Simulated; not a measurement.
Species: Pa IV. Configuration: [Rn] 5f2. All-electron calculation, scalar-relativistic Kohn-Sham, r2SCAN, spin-unpolarised, spherical densities, finite nucleus; meta-GGA in the generalised Kohn-Sham scheme; Fermi nuclear charge, rms radius 5.6995 fm. Program: a radial shooting solver on a logarithmic mesh with Libxc functionals.

Radial electron density D(r) = 4 pi r^2 rho(r):

r (bohr)   D(r) (e/bohr)
0.0005511          9.210
0.0006365          11.27
0.000741           13.91
0.0008558          16.92
0.0009883          20.50
0.001151           25.00
0.001329           30.02
0.001547           36.22
0.001786           42.99
0.002063           50.66
0.002402           59.73
0.002774           69.16
0.003204           79.21
0.003729           90.21
0.004307           100.6
0.004974           110.3
0.005791           119.3
0.006688           125.9
0.007785           130.0
0.008991           131.0
0.01038            129.1
0.01209            124.8
0.01396            119.8
0.01612            116.0
0.01877            115.7
0.02168            120.9
0.02503            132.1
0.02914            148.5
0.03366            164.5
0.03918            176.2
0.04525            177.7
0.05226            169.0
0.06084            153.8
0.07026            142.5
0.08115            142.0
0.09447            153.9
0.1091             167.6
0.127              169.8
0.1467             153.3
0.1694             126.4
0.1972             105.8
0.2278             105.2
0.263              116.8
0.3062             122.3
0.3536             108.8
0.4084             82.30
0.4754             56.27
0.5491             43.06
0.6392             38.57
0.7382             35.39
0.8526             29.27
0.9925             21.35
1.146              15.42
1.324              11.88
1.541              9.502
1.78               7.324
2.055              4.966
2.393              2.736
2.763              1.269
3.217             0.4461
3.715             0.1313
4.291            0.03076
4.995           0.005255
5.769          0.0008045

D(r) has 4 maxima, at r = 0.00878, 0.0431, 0.120, 0.299 bohr, and minima at 0.0176, 0.0761, 0.212 bohr, inside which lie 1.85, 10.88, 30.05 electrons.

Cost: the calculation behind this took 0.15 s (wall time) on one thread (processor not recorded).
